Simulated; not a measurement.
Reactions of BH$_{9}$Si$_{3}$, SMILES `[SiH3]B[SiH2][SiH3]`.

Computed with an electronic-structure code on PBE0-D4/def2-TZVP structures; ΔE is electronic, products minus reactants. CCSD(T)/CBS adds triple-zeta CCSD(T) − MP2 to the extrapolated MP2 energy (def2 sets, frozen cores). This one scheme is used for every species. Functionals use def2-TZVPP. Elements past krypton have def2 core potentials. For As, Ga, Ge, Sn outer-core shells are correlated without core-valence functions, which leaves a few kJ/mol of doubt a bond. Scalar relativity is left out up to krypton. Each species was taken in one conformer, which may not be the lowest. Close contacts that the SMILES don't draw, and that count in the energies: H···Ga 1.97 Å in `[SiH3][SiH2]B[CH]([GaH2])[GeH3]`.

```csv
reaction,B2PLYP (kJ/mol),PBE0-D4 (kJ/mol),CCSD/CBS(def2) (kJ/mol),MP2/CBS(def2) (kJ/mol),CCSD(T)/CBS(def2) (kJ/mol)
`[SiH3]B[SiH2][SiH3]` + `NCN` → `NCN[SiH3]` + `[SiH3]B[SiH3]`,-35,-16,-35,-37,-31
`[SiH3]B[SiH2][SiH3]` + `[OH][Sn]([F])([F])[F]` → `[F][Sn]([F])([F])[O][SiH3]` + `[SiH3]B[SiH3]`,-88,-61,-91,-89,-85
`[SiH3]B[SiH2][SiH3]` + `[OH][Al]([OH])[SH]` → `[OH][Al]([SH])[O][SiH3]` + `B[SiH2][SiH3]`,-125,-102,-123,-124,-117
`[SiH3]B[SiH2][SiH3]` + `N[AsH2]` → `[SiH3]N[AsH2]` + `B[SiH2][SiH3]`,-65,-49,-65,-71,-62
`[SiH3]B[SiH2][SiH3]` + `NBS` → `[SiH3]NBS` + `[SiH3]B[SiH3]`,-33,-12,-33,-35,-30
`[SiH3]B[SiH2][SiH3]` + `NCS` → `[SiH3]NCS` + `[SiH3]B[SiH3]`,-40,-21,-39,-42,-35
`[SiH3]B[SiH2][SiH3]` + `[GaH2][CH2][GeH3]` → `[SiH3][SiH2]B[CH]([GaH2])[GeH3]` + SiH₄,-65,-81,-75,-96,-85
`[SiH3]B[SiH2][SiH3]` + `N=[C]1[CH2][GeH2]1` → `[SiH3]/N=[C]1/[CH2][GeH2]1` + `B[SiH2][SiH3]`,-66,-48,-58,-71,-59
```

Largest T1 diagnostic: 0.015, for `[SiH3]B[SiH2][SiH3]`.

Wall-clock times of runs on species here (5 to 18 atoms): PBE0-D4/def2-TZVPP single point (20 runs), 0.45 to 9.5 s each on 2 to 8 threads, plus one NVIDIA H100 GPU for one of the runs; PBE0-D4/def2-TZVP vibrational analysis (14 runs), 9 s to 2.9 min each on 2 to 8 threads. They ran on various AMD EPYC, Arm Neoverse and Intel Xeon processors (where recorded). Some hosts and some GPUs were shared, so the times are rough. The program was a development build.
